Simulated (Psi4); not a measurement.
FK, charge -1, doublet, at the geometry of the source list (a state made from the parent by changing its charge; the spin is typed, not shown lowest) (a gas-phase anion, which may not be bound at this level).

Input for Psi4:
```
memory 2 GB

molecule mol {
-1 2
  K    -0.539800   -0.445200   -0.729200
  F     0.539800    0.445200    0.729200
}

set basis 6-311g**
set reference uhf

energy('scf')
print_variables()
```

### Question
Estimate the nuclear repulsion energy that HF/6-311G** in Psi4 1.11 returns for this input.

### Answer
44.7699 Eh

### Question
What is the computed number of basis functions (HF/6-311G**)?

### Answer
57

### Question
Predict the total energy from HF/6-311G**.

### Answer
-19010.9910 eV

### Question
What is the computed <S^2> (HF/6-311G**)?

### Answer
0.750

A gas-phase anion may not be bound at this level; its values then depend on the basis.

These values belong to the state on which the SCF converged, which isn't shown to be the lowest.
